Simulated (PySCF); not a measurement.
Electronic structure of Pa⁸¹⁺ (protactinium, charge +81) at the UHF level

Configuration: [Ne], closed-shell 1S. Computed with PySCF 2.14 in an even-tempered Gaussian basis (18 s from 68 bohr⁻², ratio 2.2; 13 p from 88 bohr⁻², ratio 2.2; 5 d from 340 bohr⁻², ratio 2.4; 5 f from 510 bohr⁻², ratio 2.4; 4 g from 760 bohr⁻², ratio 2.4), with the spin-free X2C one-electron Hamiltonian (Gaussian nucleus).

| Property | Result |
| --- | --- |
| Total energy | -17656.849157 hartree |
| One-electron energy | -18550.7512 hartree |
| Hartree (Coulomb) energy | 1082.5531 hartree |
| Exchange energy | -188.6511 hartree |
| ⟨S²⟩ | 0.0000 |
| ⟨L²⟩ | 0.000 |
| Sum of ⟨r⟩ | 0.4523 bohr |
| Sum of ⟨r²⟩ | 0.02826 bohr² |

| shell | electrons | mean orbital energy (hartree) | rms radius, mean of both spins (bohr) |
| --- | --- | --- | --- |
| 1s | 2 | -4471.25169 | 0.0155 |
| 2s | 2 | -1069.86002 | 0.0619 |
| 2p | 6 | -946.78729 | 0.0579 |

Spin-orbit coupling, which splits the p, d and f shells strongly at this Z, is absent.

Densities and radii are taken from the X2C orbitals without a picture-change correction, which distorts them close to the nucleus.

Spin-orbit constants ζ (cm⁻¹) from the X2C one-electron operator on these orbitals: bare nucleus, nucleus screened by l(l+1)(2l+1)/3 electrons, and screened by the Breit-Pauli mean field of the electrons.

```tsv
shell	bare	screened nucleus	mean field
2p	17880000	17490000	17400000
```
